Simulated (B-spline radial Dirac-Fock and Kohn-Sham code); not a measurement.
ΔSCF core binding energies without Breit or QED terms, calculated with a radial finite-basis atomic code.

A sound run for einsteinium as Es³⁺, configuration [Rn] 5f10: The ground state converged in 11 iterations, with total energy -33951.32844 Ha, virial ratio 1.78304 and highest orbital energy -40.60 eV. ΔSCF binding energies: K (1s) 139385.7 eV, L3 (2p3/2) 20494.9 eV, M5 (3d5/2) 4415.9 eV.

A second run, with one unsound setting: The ground state had not converged after 64 iterations, with total energy -33946.83189 Ha, virial ratio 1.78115 and highest orbital energy 1.63 eV. ΔSCF binding energies: K (1s) 139445.2 eV, L3 (2p3/2) 20550.5 eV, M5 (3d5/2) 4464.3 eV (not all states converged, so these are not final).

```
iter   energy (Ha)        error
   1   -33924.92864031  4.86e+00
   2   -33940.94127949  8.62e-01
   3   -33941.07726759  8.55e-01
   4   -33941.21158148  8.48e-01
   5   -33941.34424045  8.41e-01
   6   -33941.47526359  8.35e-01
   7   -33941.60466974  8.28e-01
   8   -33941.73247757  8.21e-01
   9   -33941.85870554  8.14e-01
  17   -33942.81380376  7.63e-01
  25   -33943.67779750  7.15e-01
  33   -33944.45884267  6.79e-01
  41   -33945.16440669  6.45e-01
  49   -33945.80132474  6.11e-01
  57   -33946.37585131  5.79e-01
  64   -33946.83189138  5.52e-01
```

Task: Which fault fits the second run best?
A. nuclear radius in wrong units
B. speed of light below Z
C. overfilled shell
D. damping too heavy

Result: D. The input had damp = 0.995; ndamp = 100: damp is so close to 1 that the orbitals hardly move in each step.
